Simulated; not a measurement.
The gradient vanishes at this geometry of H6S2Si2 (drawn as [SiH3][SiH](S)S).

```xyz
10

Si     1.8286     0.0000    -0.0036
Si    -0.5096     0.0000     0.2286
S     -1.1945    -1.8219    -0.6945
S     -1.1945     1.8219    -0.6945
H      2.2511    -1.2096    -0.7480
H      2.2511     1.2096    -0.7480
H      2.4663     0.0000     1.3342
H     -0.9658     0.0000     1.6370
H     -2.4665    -1.7171    -0.2691
H     -2.4665     1.7171    -0.2691
```
Charge 0, spin multiplicity 1.

Q: A frequency calculation with B3LYP (VWN5)-D3(BJ)/def2-TZVP, restricted as run follows. What does it show?

A: First-order saddle, 69i cm⁻¹. Harmonic wavenumbers (cm⁻¹): 69i, 100, 134, 162, 172, 241, 385, 480, 495, 507, 552, 674, 715, 788, 806, 899, 947, 948, 2216, 2224, 2236, 2236, 2661, 2661. The lowest imaginary mode moves mainly H7, H5, H6. Stepping along it and relaxing lowers the energy by 0.32 kcal/mol: the bonds are kept (that point against this one: another conformation, H–Si–Si–S torsions 46/49/71/75/166/169° against 2/118/122°), and the point group is then C1 (minimum). The finite-difference Hessian keeps the D3 coordination weights fixed. Another start of this set ends 1.41 kcal/mol lower than that C1 minimum (same bonds; the lower end against that minimum: another conformation, H–S–Si–Si torsions 58/177° against 159/178°; C1).
